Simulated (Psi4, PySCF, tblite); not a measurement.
Two rigid molecules brought together: BCl3 ··· F2 (SMILES ClB(Cl)Cl and FF). Monomers: optimised at B3LYP-D3(BJ) (def2-TZVP), held rigid. Orientation: lowest of the rigid-body minima from ten starts at GFN2-xTB. R is the distance of the centres of mass, along which the second monomer moves.

Levels of theory: RMP2/3-21G = PySCF with restricted MP2 (frozen core)/3-21G, no counterpoise correction; RKS-B3LYP/6-311+G** = restricted B3LYP/6-311+G**, spherical d, no counterpoise correction (PySCF 2.14.0); GFN2-xTB (tblite); SAPT0/jun-cc-pVDZ, frozen core (Psi4).

Interaction energies in kcal/mol; the last columns give the difference from SAPT0:

```csv
R / Å,RMP2/3-21G,RKS-B3LYP/6-311+G**,GFN2-xTB,SAPT0/jun-cc-pVDZ,RMP2/3-21G − SAPT0/jun-cc-pVDZ,RKS-B3LYP/6-311+G** − SAPT0/jun-cc-pVDZ,GFN2-xTB − SAPT0/jun-cc-pVDZ
2.78,-3.86,2.63,0.90,2.27,-6.13,0.36,-1.37
3.00,-3.99,0.85,-0.31,0.66,-4.66,0.19,-0.98
3.20,-3.33,0.13,-0.68,0.03,-3.36,0.10,-0.72
3.39,-2.49,-0.16,-0.75,-0.21,-2.28,0.05,-0.54
3.63,-1.54,-0.27,-0.70,-0.30,-1.24,0.02,-0.40
3.81,-1.00,-0.27,-0.62,-0.29,-0.71,0.01,-0.33
4.12,-0.43,-0.23,-0.48,-0.23,-0.20,0.00,-0.25
4.40,-0.19,-0.20,-0.36,-0.17,-0.02,-0.03,-0.19
4.86,-0.06,-0.18,-0.22,-0.11,0.05,-0.08,-0.12
5.58,-0.02,-0.13,-0.10,-0.05,0.03,-0.08,-0.05
6.63,-0.01,-0.05,-0.03,-0.02,0.01,-0.03,-0.01
7.86,0.00,-0.01,-0.01,-0.01,0.00,0.00,0.00
```

RMP2/3-21G is furthest from SAPT0/jun-cc-pVDZ at 2.78 (-6.13 kcal/mol, below); its mean absolute difference over the points is 1.56 kcal/mol.

RKS-B3LYP/6-311+G** is furthest from SAPT0/jun-cc-pVDZ at 2.78 (0.36 kcal/mol, above); its mean absolute difference over the points is 0.08 kcal/mol.

GFN2-xTB is furthest from SAPT0/jun-cc-pVDZ at 2.78 (-1.37 kcal/mol, below); its mean absolute difference over the points is 0.41 kcal/mol.
